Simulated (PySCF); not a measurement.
C4H4SSi.
Numbering: `[CH:1]#[C:2][C:3]1=[CH:4][SiH2:5][S:6]1`

Geometry (GFN2-xTB, Å), atoms numbered from 1 in this order:
```xyz
10
C4H4SSi angstrom
C      2.9522    0.1352   -0.0576
C      1.7543    0.0737    0.0331
C      0.3613   -0.0092    0.0915
C     -0.4751    0.1544    1.1428
Si    -2.0972   -0.1423    0.2669
S     -0.6074   -0.3811   -1.3573
H      3.9982    0.1940   -0.1133
H     -0.1598    0.3869    2.1459
H     -2.7751   -1.4103    0.4825
H     -2.9425    1.0033   -0.0283
```

Probes without a nucleus sit at each ring's centroid and 1 Å off its mean plane on both sides; NICS is minus the shielding there, NICSzz its component along the normal. Level: GIAO PBE0/pcSseg-1 (PySCF, non-relativistic, gas phase) on the GFN2-xTB geometry, one conformer.

Ring bond lengths (Å), with Mayer bond orders in brackets: C3–C4 1.353 (1.68), C4–Si5 1.867 (0.93), Si5–S6 2.217 (0.85), S6–C3 1.782 (1.06).

What do the NICS probes read (ppm)?

```
        ring                                                            type  NICS(0)  NICS(1), two faces  NICS(1)zz, two faces  rms pucker (Å)  centre to ring atoms, mean (Å)
C3–C4–Si5–S6  4-membered ring with S and Si; formal bonds 1 double, 3 single     -1.5         -0.8 / -0.8             7.2 / 7.2            0.00                            1.27
```

What can be read from them?

- C3–C4–Si5–S6: mean NICS(1)zz 7.2 ppm, deshielded. Si5 has four or more neighbours; no verdict on aromaticity is drawn.

List the ring angles and the Hirshfeld charges of the ring atoms.

- C3–C4–Si5–S6: C3 108.7° (+0.005 e), C4 98.8° (-0.164 e), Si5 77.1° (+0.352 e), S6 75.4° (-0.103 e); sum 360.0° against 360° for a flat convex ring.

The PBE0/pcSseg-1 NMR shielding run behind this (10 atoms in its input) needed 33 s on one thread of Arm Neoverse N1, with a peak memory of 0.67 GiB. The host was shared with other jobs.
